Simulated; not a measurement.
Reactions of `CBC(C)=S`.

Calculated with an electronic-structure code (gas phase, PBE0-D4/def2-TZVP geometries, no zero-point term in ΔE). CCSD(T)/CBS adds triple-zeta CCSD(T) − MP2 to the extrapolated MP2 energy (def2 sets, frozen cores). This one scheme is used for every species, atoms too. No spin–orbit coupling; open shells (•) take unrestricted orbitals. Spin–orbit coupling would lower the free atoms: a little for B, C, S. Bonds to Se are less sure, by a few kJ/mol each and by 10 to 20 or more in all where they break to atoms, as the def2 sets lack core-valence functions. Scalar relativity is left out up to krypton. Each species was taken in one conformer, which may not be the lowest. Close contacts that the SMILES don't draw, and that count in the energies: S···B 2.24 Å in `CBC(C)=S`; S···B 2.13 Å in `BC(C)=S`.

```tsv
reaction	HF/CBS(def2) (kJ/mol)	CCSD(T)/CBS(def2) (kJ/mol)
`CBC(C)=S` + CH₃NH₂ → `CNC(C)=S` + `BC`	-31	0
`CBC(C)=S` → `BCC(C)=S`	27	52
`CBC(C)=S` + `N=C(O)CO` → `COCC(=N)O` + `BC(C)=S`	71	76
`CBC(C)=S` + `NC[SiH3]` → `CBNC[SiH3]` + `CC=S`	-139	-119
`CBC(C)=S` + `N[SiH](O)F` → `CBO[SiH](N)F` + `CC=S`	-147	-108
`CBC(C)=S` → B• + 3 C• + 7 H• + S•	3476	4629
`CBC(C)=S` + H₂ → `BC` + `CC=S`	-37	15
`CBC(C)=S` + H₂Se → `CC(=S)[SeH]` + `BC`	37	48
`CBC(C)=S` → `CBC=S` + `[CH2]` (triplet)	315	468
`CBC(C)=S` + H₂ → `CBC=S` + CH₄	-59	-35
```

Largest T1 diagnostic: 0.019, for `BC(C)=S`.

Wall-clock times of runs on species here (2 to 15 atoms): PBE0-D4/def2-TZVP relaxation (19 runs), 0.15 to 52 s each on 2 to 4 threads, plus one NVIDIA H100 GPU for one of the runs; PBE0-D4/def2-TZVP vibrational analysis (12 runs), 0.15 s to 4 min each on 2 to 4 threads. They ran on various AMD EPYC, Arm Neoverse and Intel Xeon processors (where recorded). Some hosts and some GPUs were shared, and the program was a development build.
